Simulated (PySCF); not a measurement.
## Ions at one geometry of Th(CH3)4

PySCF 2.14.0, RKS TPSS, Th Stuttgart RSC 1997 with ECP60, C def2-SVP, H def2-SVP; non-relativistic Hamiltonian with scalar-relativistic core potentials where named; density fitting; no spin-orbit coupling; singlets restricted, open shells unrestricted. The geometry is relaxed for charge 0, singlet, vacuum:

```xyz
17

Th    0.0000    0.0000    0.0022
C     1.4655    1.3727    1.4268
H     1.3436    2.4605    1.2288
H     1.2588    1.2249    2.5099
H     2.5438    1.1441    1.2776
C    -1.4655   -1.3727    1.4268
H    -1.3436   -2.4605    1.2288
H    -1.2588   -1.2249    2.5099
H    -2.5438   -1.1441    1.2776
C     1.3707   -1.4696   -1.4193
H     1.2222   -1.2654   -2.5027
H     2.4593   -1.3530   -1.2228
H     1.1362   -2.5462   -1.2665
C    -1.3707    1.4696   -1.4193
H    -1.2222    1.2654   -2.5027
H    -2.4593    1.3530   -1.2228
H    -1.1362    2.5462   -1.2665
```

Energies count from the relaxed state; an electron taken off or put on is at rest in vacuum. Charges and spins are Mulliken's.

```csv
state,energy (eV),spin squared,charge on Th1 (e),spin on Th1 (e),dipole about the centre of mass (D)
"charge 0, singlet, vacuum",0.00,0.00,0.84,0.00,0.01
"charge +1, doublet, vacuum",7.99,0.75,0.82,0.22,0.00
```

Question: What does the state charge -1, doublet, vacuum give?

Answer: energy (eV) 0.02, spin squared 0.75, charge on Th1 (e) 0.11, spin on Th1 (e) 0.93, dipole about the centre of mass (D) 0.00.

With an electron taken off (doublet) the charges change, summed by element, by Th -0.02 e, C +0.25 e, H +0.77 e. The vertical ionisation energy is 7.99 eV, against −ε(HOMO) = 5.58 eV of the relaxed state. The level lies 2.4 eV too high, as is usual for semilocal functionals and global hybrids, which keep a self-interaction error.

With an electron put on (doublet) the charges change, summed by element, by Th -0.73 e, C +0.07 e, H -0.35 e. The vertical electron affinity is -0.02 eV, against −ε(LUMO) = 1.79 eV of the relaxed state. The basis has no diffuse functions, which an added electron needs. The added electron's level lies above zero.

Open shells may have lower solutions than those found.

No frequency check is given that shows the relaxed geometry to be a minimum. No other spin state of this charge was computed.

Timing: 4 timed runs behind this (inputs of 17 atoms) took 23 s to 8 min of wall time each, on 4 threads of Arm Neoverse V1. The hosts were shared with other jobs.
